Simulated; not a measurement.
Reactions of C$_{3}$H$_{9}$BO (`CC(C)BO`).

Calculated with an electronic-structure code (gas phase, PBE0-D4/def2-TZVP geometries, no zero-point term in ΔE). CCSD(T)/CBS adds triple-zeta CCSD(T) − MP2 to the extrapolated MP2 energy (def2 sets, frozen cores). This one scheme is used for every species. Functionals use def2-TZVPP. Triplets are unrestricted, without spin–orbit coupling. def2 core potentials past Kr. For Zr outer-core shells are correlated without core-valence functions, which leaves a few kJ/mol of doubt a bond. Each species was taken in one conformer, which may not be the lowest. Close contacts that the SMILES don't draw, and that count in the energies: O···B 1.67 Å in `BC(O)CC`; O···B 1.66 Å in `BC(C)(C)O`.

```
                                                                  reaction  CCSD(T)/CBS(def2) (kJ/mol)
`CC(C)BO` + `[NH2][Zr]([F])([F])[F]` → `CC(C)[NH][Zr]([F])([F])[F]` + `BO`                           ?
                                         `CC(C)BO` + NH₃ → `CC(C)BN` + H₂O                           1
                                    `CC(C)BO` → `[CH2]` (triplet) + `CCBO`                         433
                                                     `CC(C)BO` → `BC(O)CC`                           ?
                        `CC(C)BO` + `[NH2][AlH2]` → `OB[NH][AlH2]` + `CCC`                           ?
                                             `CC(C)BO` + H₂ → `CCBO` + CH₄                         -70
                                                   `CC(C)BO` → `BC(C)(C)O`                         198
                                                       `CC(C)BO` → `CBCCO`                         174
                 `CC(C)BO` + `O=C(O)C(F)(F)F` → `COC(=O)C(F)(F)F` + `CCBO`                          35
                                                     `CC(C)BO` → `BCC(C)O`                         207
```

Task: Fill in the missing values. (Estimate.)

Result: Computed: `CC(C)BO` + `[NH2][Zr]([F])([F])[F]` → `CC(C)[NH][Zr]([F])([F])[F]` + `BO`: +44.7 kJ/mol; `CC(C)BO` → `BC(O)CC`: +216.4 kJ/mol; `CC(C)BO` + `[NH2][AlH2]` → `OB[NH][AlH2]` + `CCC`: -107.8 kJ/mol.

Largest T1 diagnostic: 0.017, for `[NH2][Zr]([F])([F])[F]`.

Wall-clock times of runs on species here (2 to 16 atoms): PBE0-D4/def2-TZVPP single point (20 runs), 0.05 to 8.5 s each on 2 to 4 threads, plus one NVIDIA H100 GPU for 2 of the runs; PBE0-D4/def2-TZVP vibrational analysis (17 runs), 0.15 s to 4 min each on 2 to 4 threads, plus one NVIDIA H100 GPU for one of the runs. They ran on various AMD EPYC and Arm Neoverse processors (where recorded). Some hosts and some GPUs were shared with other jobs. The program was a development build.
